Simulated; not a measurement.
Reactions of CH7GaN2 (`[CH3][Ga]([NH2])[NH2]`).

Computed with an electronic-structure code on PBE0-D4/def2-TZVP structures; ΔE is electronic, products minus reactants. CCSD(T)/CBS adds triple-zeta CCSD(T) − MP2 to the extrapolated MP2 energy (def2 sets, frozen cores). This one scheme is used for every species. Double bonds are as drawn, so ΔE can hold a change between cis and trans. DFT in def2-TZVPP. Elements past krypton have def2 core potentials. For Ga, Se, Te outer-core shells are correlated without core-valence functions, which leaves a few kJ/mol of doubt a bond. Scalar relativity is left out up to krypton. One conformer a species, not always the lowest.

```json
{"reaction": "`[CH3][Ga]([NH2])[NH2]` + `FBS` → `[NH2][Ga]([NH2])[F]` + `CBS`", "CCSD/CBS(def2) (kJ/mol)": "28", "B2PLYP (kJ/mol)": "24", "HF/CBS(def2) (kJ/mol)": "17", "MP2/CBS(def2) (kJ/mol)": "28"}
{"reaction": "`[CH3][Ga]([NH2])[NH2]` + `NC[TeH]` → `CNC[TeH]` + `[NH2][GaH][NH2]`", "CCSD/CBS(def2) (kJ/mol)": "62", "B2PLYP (kJ/mol)": "58", "HF/CBS(def2) (kJ/mol)": "49", "MP2/CBS(def2) (kJ/mol)": "65"}
{"reaction": "`[CH3][Ga]([NH2])[NH2]` + NH₃ → `[NH2][Ga]([NH2])[NH2]` + CH₄", "CCSD/CBS(def2) (kJ/mol)": "-40", "B2PLYP (kJ/mol)": "-42", "HF/CBS(def2) (kJ/mol)": "-50", "MP2/CBS(def2) (kJ/mol)": "-40"}
{"reaction": "`[CH3][Ga]([NH2])[NH2]` + `NBCF` → `[CH3][Ga]([NH2])[CH2]F` + `NBN`", "CCSD/CBS(def2) (kJ/mol)": "-16", "B2PLYP (kJ/mol)": "-20", "HF/CBS(def2) (kJ/mol)": "-16", "MP2/CBS(def2) (kJ/mol)": "-16"}
{"reaction": "`[CH3][Ga]([NH2])[NH2]` + `CO[SiH2][SeH]` → `C[O][Ga]([CH3])[NH2]` + `N[SiH2][SeH]`", "CCSD/CBS(def2) (kJ/mol)": "18", "B2PLYP (kJ/mol)": "13", "HF/CBS(def2) (kJ/mol)": "19", "MP2/CBS(def2) (kJ/mol)": "18"}
{"reaction": "`[CH3][Ga]([NH2])[NH2]` + `CC[Si]S` → `[NH2][Ga]([NH2])[SH]` + `CC[Si]C`", "CCSD/CBS(def2) (kJ/mol)": "26", "B2PLYP (kJ/mol)": "29", "HF/CBS(def2) (kJ/mol)": "14", "MP2/CBS(def2) (kJ/mol)": "31"}
{"reaction": "`[CH3][Ga]([NH2])[NH2]` + `CO/C=C(\\O)Cl` → `C[O][Ga]([NH2])[NH2]` + `C/C=C(\\O)Cl`", "CCSD/CBS(def2) (kJ/mol)": "-102", "B2PLYP (kJ/mol)": "-101", "HF/CBS(def2) (kJ/mol)": "-113", "MP2/CBS(def2) (kJ/mol)": "-105"}
```

(1) Give the CCSD(T)/CBS values in the same order. (Best estimate.)

Largest T1 diagnostic: 0.014, for `FBS`.

## Answers

(1) The calculation gave: 29, 62, -39, -16, 17, 28, -100 kJ/mol.

Wall times of runs on species here (4 to 13 atoms): PBE0-D4/def2-TZVPP single point (22 runs), 0.25 to 12 s each on 2 to 4 threads, plus one NVIDIA H100 GPU for one of the runs; PBE0-D4/def2-TZVP relaxation (22 runs), 0.85 s to 9 min each on 2 to 4 threads, plus one NVIDIA H100 GPU for one of the runs; CCSD(T)/def2-TZVPP single point (22 runs), 0.55 s to 7.4 min each on 2 to 4 threads, plus one NVIDIA H100 GPU for 3 of the runs; PBE0-D4/def2-TZVP vibrational analysis (19 runs), 1.7 s to 8.5 min each on 2 to 4 threads, plus one NVIDIA H100 GPU for one of the runs. They ran on various AMD EPYC, Arm Neoverse and Intel Xeon processors (where recorded). Some hosts and some GPUs were shared with other jobs. The program was a development build.
